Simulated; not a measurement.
Dispersion coefficients C6 (hartree bohr^6) between ground-configuration atoms and ions, from the Casimir-Polder integral (3/pi) of alpha_A(iw) alpha_B(iw). Calculated with a radial shooting solver on a logarithmic mesh with Libxc functionals: scalar-relativistic Kohn-Sham, LDA (Slater exchange, Perdew-Wang correlation), spin-polarised, spherical densities, finite nucleus; open shells are filled with parallel spins first (spin-orbit coupling, left out, can overturn this in heavy ions); Fermi nuclear charge, rms radius of each element as measured or else 0.836 A^(1/3) + 0.57 fm. Response by self-consistent Sternheimer equations with the Hartree and adiabatic LDA kernel, the relativistic mass of each level held fixed and spin-orbit coupling left out. For heavy and open-shell atoms this level of theory can miss by tens of per cent.

C6,Tm3+,Be+,Dy+,Mo+,B+,Eu+,Yb3+
Tm3+,24.63,,,,,,
Be+,23.48,55.63,,,,,
Dy+,82.55,167.2,513.1,,,,
Mo+,53.67,80.75,257.6,146.2,,,
B+,21.21,38.10,117.9,63.96,29.14,,
Eu+,88.89,183.5,562.2,280.1,128.4,616.5,
Yb3+,23.99,22.71,79.99,52.08,20.54,86.12,23.38

Static polarisabilities (bohr^3): Tm3+ ([Xe] 4f12) 4.842, Be+ ([He] 2s1) 21.20, Dy+ ([Xe] 4f10 6s1) 63.16, Mo+ ([Kr] 4d5) 22.34, B+ ([He] 2s2) 10.77, Eu+ ([Xe] 4f7 6s1) 71.49, Yb3+ ([Xe] 4f13) 4.672. The combination rule 2 Ca Cb / ((alpha_b/alpha_a) Ca + (alpha_a/alpha_b) Cb) gives 168.9 for Dy+-Be+, against 167.2 from the integral.

Time and hardware: 7 timed runs behind this needed 0.25 to 3.1 s of wall time each (median 2.7 s), on one thread (processor not recorded).
